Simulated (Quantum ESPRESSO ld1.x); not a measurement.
The nuclear charge of neutral curium is varied continuously with 96 electrons held in [Rn] 5f7 6d1 7s2. All-electron calculation, scalar-relativistic Kohn-Sham, LDA (Slater exchange, Perdew-Wang correlation), spin-polarised, spherical densities, point nucleus; open shells are filled with parallel spins first. Program: ld1.x of Quantum ESPRESSO 7.5. By the Hellmann-Feynman theorem dE/dZ = E(electron-nucleus)/Z, the electronic potential at the nucleus. The scalar-relativistic energy here is not variational (the density holds large components alone), so the two differ by a part that grows with Z.

Z,E (hartree),E(electron-nucleus)/Z (hartree),HOMO,e(HOMO) (eV),<r> HOMO (bohr)
95.75,-31000.416,-826.745,6d,-0.979,3.309
96,-31210.634,-830.557,6d,-2.595,3.037
96.25,-31421.842,-834.378,6d,-4.403,2.850
96.5,-31634.042,-838.210,6d,-6.369,2.707
96.75,-31847.239,-842.053,6d,-8.473,2.592
97,-32061.436,-845.909,6d,-10.703,2.495

The central difference of E at Z = 96 is -842.851 hartree, to compare with the third column; the second derivative is -15.8 hartree.

Cost: 6 timed runs behind this took 0.99 to 1.1 s of wall time each (median 1.1 s), on one thread (processor not recorded).
